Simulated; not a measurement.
# Abstraction of F: C3H5F + Ge(CH3)F2 → C3H5 + Ge(CH3)F3

Gas-phase species: C3H5F `FC1CC1`, singlet; Ge(CH3)F2, doublet; C3H5 (cyclopropyl) `[CH]1CC1`, doublet; Ge(CH3)F3, singlet. A radical takes F: the energy is the difference in strength between the C–F bond broken and the Ge–F bond made.

Shapes, held fixed at every level: PBE0-D4/def2-TZVP. Programs: an electronic-structure code. The zero-point and thermal change to 298 K, harmonic and unscaled (PBE0-D4/def2-TZVP), is -6.9 kJ/mol.

```
                level                    kind  ΔH(298 K) (kJ/mol)  less CCSD(T)/def2-TZVPP
         MP2/def2-SVP     perturbation theory               -64.0                     +1.3
    PBE-D4/def2-TZVPP                     GGA               -32.7                    +32.6
 r2SCAN-D4/def2-TZVPP                meta-GGA               -59.4                     +5.9
r2SCAN0-D4/def2-TZVPP           global hybrid               -64.8                     +0.5
   wB97M-V/def2-TZVPP  range-separated hybrid               -43.6                    +21.7
   wB97X-V/def2-TZVPP  range-separated hybrid               -51.8                    +13.5
   CCSD(T)/def2-TZVPP   coupled cluster or CI               -65.3                      0.0
```

The highest level, CCSD(T)/def2-TZVPP, gives ΔH(298 K) = -65.3 kJ/mol; the levels span -65.3 to -32.7. The column of differences is taken from that level and isn't an error. No measured value is set beside it here. Open shells run unrestricted. Relativity is left out for Ge. Outer-core shells of Ge are correlated, in sets that cover them unevenly.

Cost: 32 timed runs behind this (inputs of 7 to 9 atoms) took 0.8 s to 2.2 min of wall time each (median 7.3 s), on 2 to 4 threads of AMD EPYC 7R13 or AMD EPYC 9R45 (where recorded), plus one NVIDIA H100 GPU for one of the runs. Among them: CCSD(T)/def2-SVP single point (4 runs), 1.7 to 24 s each on 2 to 4 threads; PBE0-D4/def2-TZVP vibrational analysis (4 runs), 41 s to 2.2 min each on 2 to 4 threads. This isn't a like-for-like benchmark. Some hosts and some GPUs were shared, and the program was a development build.
